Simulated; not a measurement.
Problem. All-electron calculation, scalar-relativistic Kohn-Sham, r2SCAN, spin-polarised, spherical densities, finite nucleus; open shells are filled with parallel spins first (spin-orbit coupling, left out, can overturn this in heavy ions); meta-GGA in the generalised Kohn-Sham scheme; Fermi nuclear charge, rms radius of each element as measured or else 0.836 A^(1/3) + 0.57 fm. Program: a radial shooting solver on a logarithmic mesh with Libxc functionals. Each species is in its NIST ground configuration. Rank U+, Cf+, Th+, Es+, No+, Np+, Bk+, Pa+, Fm+, Lr+, Pu+, Md+, Ac+, Cm+, Am+ by mean radius of the outermost orbital (bohr), largest first.

Solution. Ac+ 3.98, Pa+ 3.85, Th+ 3.81, U+ 3.80, Pu+ 3.75, Am+ 3.70, Np+ 3.65, Bk+ 3.62, Cm+ 3.61, Cf+ 3.58, Es+ 3.54, Fm+ 3.50, Md+ 3.47, No+ 3.43, Lr+ 3.21.

Run times: 30 timed runs behind this took 0.26 to 0.35 s of wall time each (median 0.32 s), on one thread (processor not recorded).
